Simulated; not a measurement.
Two members of one family (M2(CO)6E2), computed with an electronic-structure code in the gas phase; def2 core potentials for Ru, Te, no spin–orbit coupling. The two geometries come from different levels. Binding counts from free atoms in the multiplicity of their measured ground term, without zero-point energy. The structures are stationary points that may keep the symmetry of their start. Remarks come from the PBE and PBE0 runs and from stability tests at other levels; not every state was tested.

First: Ru2(CO)6Se2 (singlet, charge 0, r2SCAN-D4/def2-SVP geometry).

```xyz
16

Ru    0.655    0.996    0.772
C     1.710    2.328    1.649
O     2.313    3.131    2.209
C     0.286   -0.077    2.267
O     0.071   -0.752    3.174
C    -1.000    1.878    0.846
O    -2.015    2.420    0.868
Ru   -0.032   -0.850   -1.138
C    -1.803   -0.279   -1.379
O    -2.882    0.094   -1.528
C     0.135   -1.896   -2.729
O     0.195   -2.544   -3.677
C    -0.510   -2.232    0.039
O    -0.784   -3.076    0.773
Se    2.384   -0.407   -0.463
Se    1.277    1.265   -1.683
```

```tsv
level	HOMO (eV)	LUMO (eV)	gap (eV)	binding per atom (eV)
PBE-D4/def2-SVP	-6.02	-3.65	2.37	6.12
PBE0-D4/def2-SVP	-6.95	-2.80	4.15	5.67
```

Remarks: restricted SCF unstable in HF.

Second: Ru2(CO)6Te2 (singlet, charge 0, PBE-D4/def2-SVP geometry).

```xyz
16

Ru   -0.2804    0.2015   -1.4349
C    -1.8701    1.0296   -0.8675
O    -2.8515    1.5455   -0.5197
C    -0.4369    0.5293   -3.3050
O    -0.5787    0.7119   -4.4424
C    -0.9957   -1.5365   -1.3875
O    -1.4339   -2.6121   -1.3615
Ru    0.9114    0.0710    1.1594
C     2.2338    0.2479    2.5186
O     3.0059    0.3385    3.3806
C    -0.5323    0.8763    2.0550
O    -1.4206    1.3779    2.6099
C     0.3526   -1.6857    1.5313
O     0.0146   -2.7724    1.7621
Te    2.3751   -0.4344   -1.1137
Te    1.5068    2.1118   -0.5847
```

Estimate how these quantities change from the first to the second (second minus first).


```tsv
level	Δ HOMO (eV)	Δ LUMO (eV)	Δ gap (eV)	Δ binding per atom (eV)
PBE-D4/def2-SVP	0.14	-0.32	-0.46	-0.04
PBE0-D4/def2-SVP	0.17	-0.47	-0.64	-0.05
```

Remarks: restricted SCF unstable in HF.

Cost: 13 timed runs behind this (inputs of 16 atoms) took 8.5 s to 1.8 min of wall time each (median 24 s), on 2 to 4 threads of AMD EPYC 7R13 or Arm Neoverse V1, plus one NVIDIA H100 GPU for 4 of the runs. For example: PBE-D4/def2-SVP single point (5 runs), 8.5 to 29 s each on 2 to 4 threads, plus one NVIDIA H100 GPU for one of the runs; r2SCAN-D4/def2-SVP relaxation, 35 s on one NVIDIA H100 GPU, with 2 threads; PBE0-D4/def2-SVP single point (5 runs), 9.5 to 61 s each on 2 to 4 threads, plus one NVIDIA H100 GPU for one of the runs; PBE-D4/def2-SVP relaxation, 1.8 min on 4 threads. This isn't a like-for-like benchmark. The hosts and some GPUs were shared with other jobs. The program was a development build.
